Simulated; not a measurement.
Input:

Input:
```yaml
crystal:
  periodic: [false, false, false]
  atoms:
    - {symbol: Zr, position_ang: [-0.00000000, -0.00000000, -0.29471518]}
    - {symbol: O, position_ang: [0.00000000, 0.00000000, 1.47357589]}
basis:
  gaussian:
    orbitals: def2-TZVPD
hamiltonian:
  xc: {name: PBE0}
magnetization: {spin_polarized: true, initial_magnetization: 2}
```

Q: Predict the final energy.

A: -122.18676 Eh (PBE0/def2-TZVPD). The basis has 80 functions.

This state (charge 0, triplet) is run at the relaxed geometry of the species with charge -1 and multiplicity 2.
